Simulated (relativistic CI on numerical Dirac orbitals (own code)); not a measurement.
# Radial parameters of Lv⁶⁷⁺

Calculated at this level of theory: Dirac-Coulomb-Breit CI, KLI orbitals optimised for each configuration, model QED (radiative potential, 1s self-energy scaled to tabulated hydrogen-like ionisation energies up to Z = 110 and extrapolated), unscaled Slater integrals (own radial code, finite nucleus).

Slater integrals F^k, G^k are unscaled and averaged over j, outside the closed core [Ar] 3d10; ζ comes from projecting the Hamiltonian with its Breit term on Σ l·s of the shell.

- 4s²4p⁶4d¹⁰4f³: F^2(4f,4f) = 504500, F^4(4f,4f) = 332140, F^6(4f,4f) = 244020, ζ(4f) = 125470 cm⁻¹; <r>(4f) = 0.2127, <r^2>(4f) = 0.05112 (bohr units).
- 4s²4p⁶4d⁹4f⁴: ζ(4d) = 556540, F^2(4f,4f) = 503920, F^4(4f,4f) = 331740, F^6(4f,4f) = 243710, F^2(4d,4f) = 432380, F^4(4d,4f) = 279640, G^1(4d,4f) = 417560, G^3(4d,4f) = 294980, G^5(4d,4f) = 218880, ζ(4f) = 124860 cm⁻¹; <r>(4d) = 0.232, <r^2>(4d) = 0.06181, <r>(4f) = 0.2129, <r^2>(4f) = 0.05123 (bohr units).
- 4s²4p⁶4d¹⁰4f²5s: F^2(4f,4f) = 506700, F^4(4f,4f) = 333670, F^6(4f,4f) = 245170, ζ(4f) = 126800, G^3(4f,5s) = 71594 cm⁻¹; <r>(4f) = 0.2119, <r^2>(4f) = 0.05073, <r>(5s) = 0.3624, <r^2>(5s) = 0.1473 (bohr units).

Averages of the first 10 configurations, taken without configuration mixing, which lowers the lowest level and can move excited configurations by several eV; other configurations of the list can lie among them:

```
   Configuration  Parity  States  Average energy above the lowest level (eV)
   4s²4p⁶4d¹⁰4f³     odd     364                                       106.0
    4s²4p⁶4d⁹4f⁴    even   10010                                       646.7
 4s²4p⁶4d¹⁰4f²5s    even     182                                       885.1
   4s²4p⁵4d¹⁰4f⁴     odd    6006                                      1491.0
 4s²4p⁶4d¹⁰4f5s²     odd      14                                      1684.8
 4s²4p⁶4d¹⁰4f²5p     odd     546                                      1298.7
  4s²4p⁶4d⁹4f³5s     odd    7280                                      1420.0
    4s4p⁶4d¹⁰4f⁴    even    2002                                      2448.9
4s²4p⁶4d¹⁰4f5s5p    even     168                                      2093.5
 4s²4p⁶4d⁹4f²5s²    even     910                                      2213.8
```

Timing: the calculation behind this took 1.4 s of wall time on one thread (processor not recorded).
